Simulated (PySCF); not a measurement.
From one molecule to another.

First species: C₈H₁₄N₂.
InChI=1S/C8H14N2/c1-3-6-10-8-5-7-9(10)4-2/h3-4H,1-2,5-8H2

Second species: C₃H₈FNO₄S₂.
SMILES: `CCS(=O)(=O)N(C)S(=O)(=O)F`

Levels: PBE0/pcSseg-1 for HOMO energy, LUMO energy and HOMO–LUMO gap. Geometries: GFN2-xTB. Each species is one conformer at its optimised geometry, gas phase, non-relativistic unless stated; the electronic structure was computed with PySCF and density fitting.

The conformers computed, where there is a choice (atom-mapped SMILES and torsion angles):
- `[CH3:1][CH2:2][S:3](=[O:4])(=[O:5])[N:6]([CH3:7])[S:8](=[O:9])(=[O:10])[F:11]`: C1–C2–S3–O4 65°, C2–S3–N6–C7 139°, S3–N6–S8–O9 40°

The conformers of `C=CCN1CCCN1C=C` aren't listed.

Values for the first species:

```
HOMO energy   : -5.48 eV
LUMO energy   : 0.18 eV
HOMO–LUMO gap : 5.66 eV
```

Task: Estimate the same properties for the second species, and the change in each.

Result: 
```tsv
property	first	second	second less first
HOMO energy	-5.48 eV	-9.20 eV	-3.72 eV
LUMO energy	0.18 eV	0.22 eV	+0.04 eV
HOMO–LUMO gap	5.66 eV	9.42 eV	+3.76 eV
```

Cost: of two timed runs behind this (PBE0/pcSseg-1 NMR shielding; inputs of 19 to 24 atoms), the shorter took 56 s of wall time and the longer 96 s, on one thread of Arm Neoverse N1 or Arm Neoverse V1. The hosts were shared with other jobs.
